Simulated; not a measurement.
The numbers below are computed, except where a source is named.
Dispersion coefficients C6 (hartree bohr^6) between ground-configuration atoms and ions, from the Casimir-Polder integral (3/pi) of alpha_A(iw) alpha_B(iw). Code: a radial shooting solver on a logarithmic mesh with Libxc functionals. Model: scalar-relativistic Kohn-Sham, LDA (Slater exchange, Perdew-Wang correlation), spin-polarised, spherical densities, finite nucleus; open shells are filled with parallel spins first (spin-orbit coupling, left out, can overturn this in heavy ions); Fermi nuclear charge, rms radius of each element as measured or else 0.836 A^(1/3) + 0.57 fm. Response by self-consistent Sternheimer equations with the Hartree and adiabatic LDA kernel, the relativistic mass of each level held fixed and spin-orbit coupling left out. For heavy and open-shell atoms this level of theory can miss by tens of per cent.

\begin{tabular}{lrrrrr}
C6 & Mo & Bh & Pm & Cs & Sm \\ \hline
Mo & 742.2 &  &  &  &  \\
Bh & 685.7 & 663.9 &  &  &  \\
Pm & 1433 & 1255 & 2938 &  &  \\
Cs & 1828 & 1532 & 3959 & 5802 &  \\
Sm & 1394 & 1223 & 2852 & 3834 & 2768 \\
\end{tabular}

Static polarisabilities (bohr^3): Mo ([Kr] 4d5 5s1) 71.31, Bh ([Rn] 5f14 6d5 7s2) 51.93, Pm ([Xe] 4f5 6s2) 181.3, Cs ([Xe] 6s1) 355.1, Sm ([Xe] 4f6 6s2) 174.4. The combination rule 2 Ca Cb / ((alpha_b/alpha_a) Ca + (alpha_a/alpha_b) Cb) gives 3786 for Sm-Cs, against 3834 from the integral.

Timing: 5 timed runs behind this took 1.3 to 2.8 s of wall time each (median 1.9 s), on one thread (processor not recorded).
